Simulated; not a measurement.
Consider the substitution at a C–Si bond: `C#C[SiH2]CN` + `N=CO` → `C#COC=N` + `NC[SiH3]`.

Isolated molecules relaxed with PBE0-D4/def2-TZVP; ΔE leaves out vibrations. CBS: MP2 limit from def2 TZ/QZ plus the TZ coupled-cluster correction, frozen cores. This one scheme is used for every species. Functionals use def2-TZVPP. B3LYP here is the variant with VWN-RPA as its local correlation; programs differ in this. Each species was taken in one conformer, which may not be the lowest.

(1) Is it downhill or uphill in electronic energy at CCSD(T)/CBS, and by how much? (An estimate is asked.)

(2) What do these levels give: PBE-D4, r2SCAN-D4, B3LYP-D4, ωB97M-V, B2PLYP, B3LYP, SCS-MP2/def2-TZVPP, CCSD/def2-TZVPP, CCSD(T)/def2-TZVPP, MP2/def2-QZVPP, MP2/CBS(def2), CCSD/CBS(def2)? (Best estimate.)

Largest T1 diagnostic among the species: 0.015.

Results:

(1) The program gave: Uphill: ΔE = +159.2 kJ/mol.

(2) The calculation gave: PBE-D4 139.7, r2SCAN-D4 148.9, B3LYP-D4 146.2, ωB97M-V 152.6, B2PLYP 151.2, B3LYP 144.5, SCS-MP2/def2-TZVPP 158.3, CCSD/def2-TZVPP 156.2, CCSD(T)/def2-TZVPP 154.9, MP2/def2-QZVPP 163.8, MP2/CBS(def2) 165.5, CCSD/CBS(def2) 160.6 kJ/mol.

From PBE to PBE0 (25 % exact exchange), in def2-TZVPP and without D4, ΔE moves by +6.4 kJ/mol.

Wall-clock times of runs on species here (6 to 12 atoms): PBE-D4/def2-TZVPP single point (4 runs), 0.9 to 2.6 s each on 2 to 4 threads; CCSD(T)/def2-QZVPP single point, 9.2 min on 2 threads. They ran on various Arm Neoverse and Intel Xeon processors. The hosts were shared, and the program was a development build.
